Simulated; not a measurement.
Level of theory: the program with CAM-B3LYP-D3(BJ)/def2-TZVP // PBE0-D3(BJ)/def2-SVP. Isolated molecules, 0 K electronic values unless said otherwise. One relaxed conformer stands for a flexible species; it need not be the lowest.  In the def2 sets, heavy atoms carry core potentials.

Reference species (SMILES): `C[C](C)(C)[Bi]([OH])[OH]` (neutral, multiplicity 1).

* **HOMO**: -7.82 eV
* **HOMO–LUMO gap**: 7.82 eV
* **LUMO**: 0.00 eV

After one change: the HOMO drops by 1.15 eV; the HOMO–LUMO gap increases by 1.29 eV; the LUMO goes up by 0.15 eV.

**Question.** Which change was made? The new species is one of these.
A. `CCC[CH2][Bi]([OH])[OH]`
B. `[CH3][Bi]([OH])[OH]` (O–Bi–O–H torsion 65°, O–Bi–O–H torsion -65°)
C. `C=C[CH2][Bi]([OH])[OH]`
D. `C=CC[CH2][Bi]([OH])[OH]`

**Answer.** B, `[CH3][Bi]([OH])[OH]` (O–Bi–O–H torsion 65°, O–Bi–O–H torsion -65°)
